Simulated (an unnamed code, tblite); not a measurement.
Cost and result up the ladder for W(OMe)F5 (CH3F5OW) (11 atoms). Total charge 0; singlet. Geometry: r2SCAN-D4/def2-SVP.

Cartesian coordinates in Å:
```
W 0.642 -0.188 -1.028
O 0.026 -0.061 0.695
C -0.917 0.253 1.680
H -1.132 1.334 1.643
H -0.511 -0.012 2.668
H -1.842 -0.316 1.490
F 1.068 -0.232 -2.839
F 0.043 1.555 -1.334
F 1.305 -1.913 -0.819
F -1.019 -0.885 -1.527
F 2.337 0.465 -0.628
```

The unnamed code on 2 threads of AMD EPYC 7R13 on a shared host and a share (18 GiB) of an NVIDIA H100 80GB HBM3. Times are rough, summed over both states, and most runs start from the orbitals of an earlier one. PBE0-D4/def2-TZVP serves as the yardstick here, not as an exact answer. The other state is a doublet.

In the def2 sets W takes a core potential; there is no spin–orbit coupling. The xTB rows come from tblite. LC-ωPBE has ω = 0.4 bohr⁻¹.

Raw xTB energies of ions are shifted by several eV.

```json
{"level": "GFN2-xTB", "functions": "40", "wall time": "-", "vertical IE (eV)": "16.13", "difference from PBE0-D4/def2-TZVP (eV)": "3.83"}
{"level": "GFN1-xTB", "functions": "43", "wall time": "-", "vertical IE (eV)": "16.25", "difference from PBE0-D4/def2-TZVP (eV)": "3.96"}
{"level": "PBE-D4/def2-TZVP", "functions": "275", "wall time": "4.8 s", "vertical IE (eV)": "11.74", "difference from PBE0-D4/def2-TZVP (eV)": "-0.55"}
{"level": "LC-ωPBE/def2-TZVP", "functions": "275", "wall time": "6.9 s", "vertical IE (eV)": "12.58", "difference from PBE0-D4/def2-TZVP (eV)": "0.28"}
{"level": "PBE0-D4/def2-TZVP (with forces)", "functions": "275", "wall time": "9.4 s", "vertical IE (eV)": "12.30", "difference from PBE0-D4/def2-TZVP (eV)": "0.00"}
```
